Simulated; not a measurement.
Reactions of `OBB(O)F`.

Gas-phase electronic energies from the program, PBE0-D4/def2-TZVP geometries. CBS: MP2 limit from def2 TZ/QZ plus the TZ coupled-cluster correction, frozen cores. This one scheme is used for every species, atoms too. Open shells (•) are unrestricted, without spin–orbit coupling. Spin–orbit coupling would lower the free atoms: a little for B, F, O. Each species was taken in one conformer, which may not be the lowest. Close contacts that the SMILES don't draw, and that count in the energies: S···B 2.14 Å in `BCSBO`.

Task: Order these by ΔE at CCSD(T)/CBS, lowest first. (Best estimate.)
A. `OBB(O)F` + H₂O → `OBO` + `OBF`
B. `OBB(O)F` + `C=N` → `C=NB(O)F` + `BO`
C. `OBB(O)F` + `N[SiH3]` → `OBN[SiH3]` + `OBF`
D. `OBB(O)F` + SiH₄ → `OBB(F)[SiH3]` + H₂O
E. `OBB(O)F` + `C=CS` → `C=CSBO` + `OBF`
F. `OBB(O)F` → 2 B• + F• + 3 H• + 2 O•
G. `OBB(O)F` + `BCS` → `BCSBO` + `OBF`

Result: A (-164.3 kJ/mol), C (-149.4 kJ/mol), G (-135.2 kJ/mol), E (-99.4 kJ/mol), B (-80.8 kJ/mol), D (+181.5 kJ/mol), F (+3399.6 kJ/mol).

Largest T1 diagnostic: 0.015, for `OBB(F)[SiH3]`.

Wall times of runs on species here (3 to 11 atoms): PBE0-D4/def2-TZVP relaxation (15 runs), 0.8 to 80 s each; PBE0-D4/def2-TZVP vibrational analysis (11 runs), 0.8 s to 1.8 min each. They ran on 2 to 4 threads of various AMD EPYC, Arm Neoverse and Intel Xeon processors (where recorded). Some hosts were shared with other jobs. The program was a development build.
